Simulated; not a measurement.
Basis sets compared for K10. Charge 0, multiplicity 1. Geometry PBE/def2-SVP. The program on 4 threads of Arm Neoverse V2 on a shared host; times are rough, and most runs start from earlier orbitals.

```xyz
10

K     0.752   -3.517    1.270
K     1.363    0.898    1.704
K     3.404   -1.773    4.609
K     3.975    2.609    4.867
K    -1.379   -0.905   -1.687
K     1.955    5.294    2.000
K    -3.942   -2.600   -4.896
K    -3.483    1.784   -4.544
K    -0.795    3.510   -1.236
K    -1.850   -5.300   -2.087
```

The restricted singlet is unstable towards broken spin symmetry in Hartree–Fock (as tested in another run); at PBE/def2-SVP, PBE/def2-TZVP, PBE0/def2-SVP, PBE0/def2-TZVP this wasn't settled. The structure comes from a short search, and lower isomers may exist.

Binding counts from free atoms (K doublet) in the same basis, without a counterpoise term.

```csv
level,functions,energy (Eh),HOMO (eV),LUMO (eV),binding per atom (eV),wall time
PBE/def2-SVP,240,-5996.3184,-2.39,-1.91,0.52,13 s
PBE0/def2-SVP,240,-5996.7932,-2.64,-1.54,0.48,18 s
```

Problem. Estimate the rows for PBE/def2-TZVP (with forces), PBE0/def2-TZVP.

Solution. 
| level | functions | energy (Eh) | HOMO (eV) | LUMO (eV) | binding per atom (eV) | wall time |
| --- | --- | --- | --- | --- | --- | --- |
| PBE/def2-TZVP (with forces) | 330 | -5997.0950 | -2.35 | -1.88 | 0.51 | 18 s |
| PBE0/def2-TZVP | 330 | -5997.5585 | -2.61 | -1.52 | 0.46 | 31 s |
